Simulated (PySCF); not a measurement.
All values below come from PBE-D3(BJ)/def2-TZVP (PySCF). Isolated molecules, 0 K electronic values unless said otherwise. One relaxed conformer stands for a flexible species; it need not be the lowest. Delta-SCF ions had no search for a lower state. Excitations are Tamm–Dancoff values on a coarser integration grid. The basis has no diffuse functions, so Rydberg states are missing or too high.

Reference species (SMILES): `O(/C=N/[H])/C=N/[H]` (N–C–O–C torsion -32°, C–O–C–N torsion -32°) (neutral, multiplicity 1).

T1 excitation (TDA): 4.25 eV
LUMO: -1.59 eV
vertical ionisation energy (Delta-SCF): 9.45 eV

Changed species: `[H]/N=C1/NCO1`.

**Question.** Predict the effect on the T1 excitation (TDA), LUMO and vertical ionisation energy (Delta-SCF).

**Answer.** the T1 excitation (TDA) rises by 1.11 eV, to 5.36 eV; the LUMO increases by 1.56 eV, to -0.03 eV; the vertical ionisation energy (Delta-SCF) falls by 0.18 eV, to 9.27 eV.
